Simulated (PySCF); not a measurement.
**Correlation energy of Cm⁷⁹⁺ (curium, charge +79)**

[Ne] 3s2 3p5, 2P determinant. All numbers are calculated (PySCF 2.14, scalar relativity by spin-free X2C-1e, in an uncontracted even-tempered set (16 s from 28 bohr⁻², ratio 2.5; 13 p from 37 bohr⁻², ratio 2.5; 4 d from 140 bohr⁻², ratio 2.7; 4 f from 220 bohr⁻², ratio 2.7)). Frozen: 1s2; 15 electrons correlated; the 18 highest virtual orbitals of each spin left out.

| level | correlation energy (mhartree) |
| --- | --- |
| CCSD | -726.75 |
| (T) | -0.39 |
| CCSD(T) | -727.14 |

Diagnostics: T1 = 0.00013, D1 = 0.0006, largest double amplitude 0.010.

Spin-orbit coupling, absent here, splits the open shell strongly.

Cost of the coupled-cluster step: roughly 90 core-seconds, for 15 correlated electrons.

Iterations:

```
CC2 = 0
CCSD nocc = (np.int64(8), np.int64(7)), nmo = (84, 84)
frozen orbitals [[0, 85, 86, 87, 88, 89, 90, 91, 92, 93, 94, 95, 96, 97, 98, 99, 100, 101, 102], [0, 85, 86, 87, 88, 89, 90, 91, 92, 93, 94, 95, 96, 97, 98, 99, 100, 101, 102]]
max_cycle = 100
direct = 0
conv_tol = 1e-08
conv_tol_normt = 1e-06
diis_space = 8
diis_start_cycle = 0
Init t2, MP2 energy = -0.718915516336396
Init E_corr(UCCSD) = -0.718915516336397
cycle = 1  E_corr(UCCSD) = -0.725958578409418  dE = -0.00704306207  norm(t1,t2) = 0.0022663
cycle = 2  E_corr(UCCSD) = -0.726680744594156  dE = -0.000722166185  norm(t1,t2) = 0.000223661
cycle = 3  E_corr(UCCSD) = -0.7267498235345  dE = -6.90789403e-05  norm(t1,t2) = 2.42177e-05
cycle = 4  E_corr(UCCSD) = -0.726749422505948  dE = 4.01028552e-07  norm(t1,t2) = 5.95129e-07
cycle = 5  E_corr(UCCSD) = -0.726749419296422  dE = 3.20952565e-09  norm(t1,t2) = 1.01546e-08
UCCSD converged
E(UCCSD) = -23147.54526590935  E_corr = -0.7267494192964224
UCCSD(T) correction = -0.000388355046417846
```

At this charge the one-electron X2C treatment keeps the bare 1/r₁₂, with no two-electron picture change or Breit term. The effect here is smaller than on the frozen 1s shell; and a scalar Hamiltonian misses the large spin-orbit splitting of the p shells, which matters for ns² → np² pairs.
